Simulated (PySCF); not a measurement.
The calculation used PySCF 2.14.0, delta-SCF UKS SCAN, pcX-2 on the ionised atom, pcseg-1 elsewhere, spin-free X2C. Geometries: GFN2-xTB; isolated species, one conformer each. Values against the vacuum level. The 2p values aren't plain energy differences: one relaxed spin-free 2p hole is combined with a matrix within the shell (ground-state 2p orbital-energy differences and spin–orbit coupling). 2p3/2, the mean of its two sublevels, lies a third of the splitting below the shell's mean and 2p1/2 two thirds above it; the statistical areas are 2:1.

Question: Rank by computed C 1s binding energy, lowest first.
A. C1 in `[CH:1]1=[CH:2][S:3][SiH2:4]1`
B. C1 in `[CH3:1][O:2][CH2:3][SiH2:4][CH:5]=[O:6]`
C. C4 in `[O:1]=[CH:2][SiH2:3][CH2:4][CH2:5][OH:6]`
D. C1 in `[CH2:1]1[CH2:2][O:3][SiH2:4][O:5][CH2:6]1`

Answer: A (289.73 eV), C (290.27 eV), D (290.93 eV), B (292.15 eV).

From the lowest up, the atoms are bonded to: C (double bond), H and Si (289.73); C, 2 H and Si (290.27); 2 C and 2 H (290.93); O and 3 H (292.15).

Question: Order these sites by rising Si 1s binding energy.
A. Silicon in `C1CO[SiH2]OC1`
B. Silicon in `C(=O)[SiH2]CCO`
C. Silicon in `[SiH3]C=C=S`
D. Silicon in `C1=CS[SiH2]1`

Answer: B (1846.12 eV), C (1846.79 eV), D (1847.21 eV), A (1847.50 eV).

The highest is bonded to 2 O and 2 H, the lowest to 2 C and 2 H; the range is 1.38 eV.

Question: Order these sites by rising Si 2p3/2 binding energy.
A. Silicon in `O=C[SiH2]CCO`
B. Silicon in `COC[SiH2]C=O`
C. Silicon in `C1=CS[SiH2]1`

Answer: A (106.41 eV), B (106.81 eV), C (107.41 eV).

From the lowest up, the atoms are bonded to: 2 C and 2 H (106.41); 2 C and 2 H (106.81); S, C and 2 H (107.41).

Cost: 5 timed runs behind this (inputs of 8 to 14 atoms) needed 31 s to 4.4 min of wall time each (median 44 s), on one thread of Arm Neoverse N1 (where recorded). Some hosts were shared, so the times are rough.
